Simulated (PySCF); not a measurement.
Compound: C5H11Al.
SMILES: `[CH3][Al]1[CH2]CC[CH2]1`

The closed-shell ground state was solved at several levels (PySCF, density fitting, gas phase, non-relativistic). The structure is a single PBE0-D3(BJ)/def2-SVP conformer in the gas phase; no vibrational or solvent corrections.

```tsv
level	basis functions	total energy (Eh)	HOMO (eV)	LUMO (eV)	gap (eV)	dipole (D)
wB97X-D/pcSseg-1	164	-439.4853	-8.66	1.15	9.81	0.73
CAM-B3LYP/def2-SVPD	212	-439.2579	-8.13	0.42	8.55	0.68
```

Problem. Estimate the row for PBE0/pcSseg-1, a basis of 164 functions; the other rows only guide the guess.

Solution. Total energy -439.1939 Eh, HOMO -6.81 eV, LUMO -0.55 eV, gap 6.26 eV, dipole 0.70 D.

Problem. Over all these levels, which gives the widest orbital gap and which the narrowest?

Solution. wB97X-D/pcSseg-1 (range-separated hybrid) has the widest, 9.81 eV, and PBE0/pcSseg-1 (global hybrid, 25 % exact exchange) the narrowest, 6.26 eV. The two share the basis. From the narrowest to the widest the HOMO moves by -1.85 eV and the LUMO by +1.70 eV.

Problem. How far do the dipole and the HOMO energy spread over the levels?

Solution. The dipole runs from 0.68 to 0.73 D (mean 0.70 D) and the HOMO from -8.66 to -6.81 eV.

Note: wB97X-D ran without an empirical dispersion term, which enters the total energy and its gradient alone.

Wall-clock times with 17 atoms in the input: PBE0/pcSseg-1 NMR shielding, 59 s; wB97X-D/pcSseg-1 NMR shielding, 66 s; TDDFT CAM-B3LYP/def2-SVPD, 5.4 min. They ran on one thread of Intel Xeon at 2.5 GHz. This isn't a like-for-like benchmark. The hosts were shared, so the times are rough.
